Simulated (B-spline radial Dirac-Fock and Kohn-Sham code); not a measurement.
## X-ray scattering factor of La⁺

System: the La⁺ ion in the configuration [Xe] 4f1 5d1 (not the ground configuration).

Method: Dirac-Fock densities. Computed with a B-spline atomic structure program. f₀ is the Fourier transform of the spherical electron density, S the Waller-Hartree incoherent function, and s = sin θ/λ. The electron scattering factor follows from the Mott-Bethe formula f_e = 0.023934 Å⁻¹·(Z − f₀)/s².

| s (Å⁻¹) | f₀ | S | f_e (Å) |
| --- | --- | --- | --- |
| 0 | 56.000 | 0.000 | – |
| 0.09 | 52.997 | 3.103 | 11.829 |
| 0.11 | 51.758 | 4.175 | 10.368 |
| 0.14 | 49.738 | 5.787 | 8.868 |
| 0.17 | 47.638 | 7.361 | 7.753 |
| 0.21 | 44.875 | 9.378 | 6.580 |
| 0.26 | 41.662 | 11.760 | 5.430 |
| 0.31 | 38.809 | 13.953 | 4.531 |
| 0.39 | 34.941 | 16.958 | 3.471 |
| 0.47 | 31.690 | 19.407 | 2.742 |
| 0.58 | 27.857 | 22.305 | 2.073 |
| 0.71 | 24.094 | 25.433 | 1.562 |
| 0.87 | 20.592 | 28.940 | 1.151 |
| 1.07 | 17.638 | 32.676 | 0.823 |
| 1.31 | 15.170 | 36.100 | 0.583 |
| 1.6 | 12.626 | 39.085 | 0.415 |
| 1.97 | 9.740 | 41.947 | 0.291 |
| 2.41 | 7.275 | 44.581 | 0.205 |
| 2.96 | 5.635 | 47.061 | 0.140 |
| 3.62 | 4.679 | 49.223 | 0.096 |
| 4.44 | 3.807 | 51.102 | 0.065 |
| 5.45 | 2.840 | 52.599 | 0.044 |
| 6.68 | 2.003 | 53.658 | 0.029 |

f₀ starts at the number of electrons, 56, and has fallen to half at s ≈ 0.58 Å⁻¹. The sum of ⟨r²⟩ over the electrons is 57.52 bohr². For an ion f_e diverges as s goes to zero, because of the net charge.
